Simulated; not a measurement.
A made-up structure of C2H5BN (charge -1), closed shell:

B1  (-0.147, 0.646, -0.811)
C2  (-0.338, -0.087, 1.873)
C3  (0.484, -0.832, -0.409)
N4  (-0.140, 0.031, 0.616)
H5  (0.635, 1.548, -1.058)
H6  (-1.197, 0.664, -1.431)
H7  (-0.047, -1.754, -0.654)
H8  (1.563, -0.977, -0.327)
H9  (-0.829, 0.788, 2.213)
(Å)

It is relaxed with PBE-D4/def2-SVPD and then PBE0-D4/def2-TZVPD. Atoms count as bonded within 1.22 times the sum of their covalent radii (H–H: 0.88 Å). The end point is not checked to be a true minimum.

Task: Does its bonding change? (A judgement: the text doesn't fix the answer.)

Result: By the calculation: No: no bond forms or breaks.

Where it ends: The first stage lowers the energy by 0.16 eV in 5 steps. It ends as C₂H₅BN ([CH][N]1[BH2][CH2]1), total charge -1:
```xyz
9
angstrom
B -0.1345 0.6212 -0.8144
C -0.3185 -0.1138 1.8435
C 0.4848 -0.8216 -0.4365
N -0.1231 0.0127 0.5772
H 0.6245 1.5531 -1.0073
H -1.2114 0.6673 -1.3797
H -0.0559 -1.7492 -0.6304
H 1.5573 -0.9712 -0.3031
H -0.8389 0.8294 2.1616
```

Labels in which every atom is bracketed show which atoms are joined, not bond orders.

For scale, one of the runs: PBE0-D4/def2-TZVPD relaxation, 193 basis functions, launched by `dft run in.yaml --threads 2 --pin off --events-out ev --progress --plain --max-ram 4352MiB`. Hardware: 2 CPU threads of an Intel Xeon 6975P-C, shared host. Wall time about 12 s.
